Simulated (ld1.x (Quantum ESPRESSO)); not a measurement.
## PBE ultrasoft dataset for erbium (Er), scalar-relativistic all-electron reference.

* Element: erbium (Er)
* Generator: ld1.x (Quantum ESPRESSO) 7.5
* Type: ultrasoft
* Functional: PBE
* Relativity: scalar-relativistic
* Frozen core: [Kr] 4d10
* Valence charge: 22
* Reference configuration: 4f12 5s2 5p6 5d0 6s2 6p0
* Partial waves: 5s (bound): rcut 2.30, rcutus 2.60 bohr; 6s (bound): rcut 2.30, rcutus 2.60 bohr; 5p (bound): rcut 2.15, rcutus 2.70 bohr; 6p (bound, empty): rcut 2.15, rcutus 2.70 bohr; 5d (bound, empty): rcut 2.20, rcutus 2.70 bohr; 5d channel at 1.8 Ry: rcut 2.20, rcutus 2.70 bohr; 4f (bound): rcut 0.75, rcutus 0.80 bohr; 4f channel at 0.2 Ry: rcut 0.75, rcutus 0.80 bohr
* Local potential: all-electron potential smoothed inside 1.76 bohr (lloc = -1)
* Core correction: none
* Augmentation charge: PSQ, radius 0.85 bohr

All-electron outer shells of the reference configuration (PBE, scalar-relativistic, ld1.x):

```csv
shell,level (eV),outermost node (bohr),outermost maximum (bohr)
4p,-314.56,0.27,0.49
4d,-165.35,0.25,0.51
5s,-51.86,0.60,1.11
5p,-26.38,0.65,1.28
6s,-3.83,1.52,3.38
4f,-3.13,–,0.51
6p,-1.13,1.87,4.74
5d,-0.91,0.73,2.10
```

(1) Is the overlap operator S = 1 + Σ q|β⟩⟨β| positive definite (Bessel basis up to 400 Ry)?

## Answers

(1) No: its lowest eigenvalue is -0.501, in the p channel, so the generalised eigenproblem breaks down once the basis is large enough.

Its largest configuration-test error is -3.4 meV (4f12 5s2 5p6 5d0 6s0 6p0). Test run stopped at test 4 of 7 (negative rho), 1 before it not solved. Not counted: 4f11 5s2 5p6 5d0 6s0 6p0 (solver errors, printed error -4438 eV).

The ghost test of this file was not conclusive. Its overlap operator is not positive definite in a basis up to 400 Ry (lowest eigenvalue s -0.03, p -0.50, d -0.50), so the file is unfit for use: the generalised eigenproblem breaks down once the basis is large enough, and its test numbers describe a broken file.

The calculation behind this took 2.5 s of wall time on one thread (processor not recorded).
